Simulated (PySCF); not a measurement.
Telling isomers of C6H8O2 apart by NMR

- structure optimised with GFN2-xTB
- σ from GIAO-PBE0/pcSseg-1
- program: PySCF 2.14.0 with density-fitted response routines
- one computed conformer, gas phase, non-relativistic, one averaged value for each set of equivalent atoms

Chemical shifts δ = σref − σ; TMS for $^{1}$H (σ = 31.72 ppm), $^{13}$C (σ = 186.93 ppm), all at this level. Where no couplings were computed, multiplicities follow the n + 1 count of equivalent neighbours, and m marks all less simple cases (inequivalent or close neighbours, rings, F or P nearby). Acid and N–H amide carbonyl carbons lie up to 10 ppm further downfield in solution (hydrogen bonding). Shifts are as computed. Against solution values, carbons near 30 ppm lie about +3 ppm off and those near 130 ppm about +5 ppm (rms about the fit 2.1 ppm; single classes can miss by 10 ppm). Of 1328 compounds with measured shifts, 309 miss one by over three times the rms of a fit or turn the order of signals round; such compounds aren't used in these exercises. Signals without a measured value on file couldn't be tested in this way; 1H shifts scatter by 0.2 ppm about their fit, and single ones miss by 0.5 ppm. OH and NH positions are gas-phase values without hydrogen bonding to other molecules.

(1) Tabulate the signals of `CC(C)C#CC(=O)O`, `O=COCC1=CCC1`, `CCCC#CC(=O)O`, `C/C=C\C=C\OC=O`, `C/C=C\C=C\C(=O)O` and their relative energies.

(2) What is the quickest way to tell CC(C)C#CC(=O)O from C/C=C\C=C\OC=O?

(3) What is the quickest way to tell O=COCC1=CCC1 from CCCC#CC(=O)O?

(4) What is the quickest way to tell CCCC#CC(=O)O from C/C=C\C=C\OC=O?

Results:

(1) 
| SMILES | carbon types | δC | δH | E rel. (kcal/mol) |
| --- | --- | --- | --- | --- |
| CC(C)C#CC(=O)O | 3×C 1×CH 2×CH3 | 158.3, 103.5, 78.0, 24.4, 23.3 | 6.18 (br s, 1H), 2.66 (sept, 1H), 1.32 (d, 6H) | 22.0 |
| O=COCC1=CCC1 | 1×C 2×CH 3×CH2 | 165.1, 151.3, 136.9, 66.3, 30.6, 28.3 | 8.21 (s, 1H), 6.08 (t, 1H), 4.91 (s, 2H), 2.50 (m, 2H), 2.49 (m, 2H) | 26.5 |
| CCCC#CC(=O)O | 3×C 2×CH2 1×CH3 | 158.5, 99.4, 79.4, 25.6, 23.1, 15.1 | 6.20 (br s, 1H), 2.44 (t, 2H), 1.58 (m, 2H), 1.28 (t, 3H) | 22.3 |
| C/C=C\C=C\OC=O | 5×CH 1×CH3 | 161.5, 145.2, 137.4, 130.2, 118.2, 17.0 | 8.11 (d, 1H), 8.06 (s, 1H), 6.76 (m, 1H), 6.18 (m, 1H), 5.91 (m, 1H), 1.98 (d, 3H) | 16.1 |
| C/C=C\C=C\C(=O)O | 1×C 4×CH 1×CH3 | 170.9, 147.7, 147.3, 135.1, 127.3, 17.9 | 8.03 (m, 1H), 6.47 (m, 1H), 6.31 (m, 1H), 5.88 (d, 1H), 5.87 (br s, 1H), 2.12 (d, 3H) | 0.0 |

Energies are electronic energies at PBE0/pcSseg-1 on these geometries, without zero-point or thermal terms, each for the one conformer computed, which needn't be the lowest.

(2) Count the carbon signals: 5 against 6. The first has a carboxylic acid carbon (C) at 158.3 ppm, the second an ester carbonyl carbon (CH) at 161.5 ppm. In the proton spectra the most deshielded non-exchanging signals are 2.66 (sept, 1H) and 8.11 (d, 1H).

(3) Both give the same number of carbon signals, but DEPT or the intensities differ. The first has an ester carbonyl carbon (CH) at 165.1 ppm, the second an alkyne carbon (C) at 79.4 ppm. Their most deshielded carbons lie at 165.1 and 158.5 ppm. In the proton spectra the most deshielded non-exchanging signals are 8.21 (s, 1H) and 2.44 (t, 2H).

(4) Both give the same number of carbon signals, but DEPT or the intensities differ. The first has a carboxylic acid carbon (C) at 158.5 ppm, the second an ester carbonyl carbon (CH) at 161.5 ppm. In the proton spectra the most deshielded non-exchanging signals are 2.44 (t, 2H) and 8.11 (d, 1H).

Run times: 5 timed runs behind this (PBE0/pcSseg-1 NMR shielding; inputs of 16 atoms) took 15 to 45 s of wall time each (median 30 s), on one thread of various AMD EPYC, Arm Neoverse and Intel Xeon processors. The hosts were shared with other jobs.
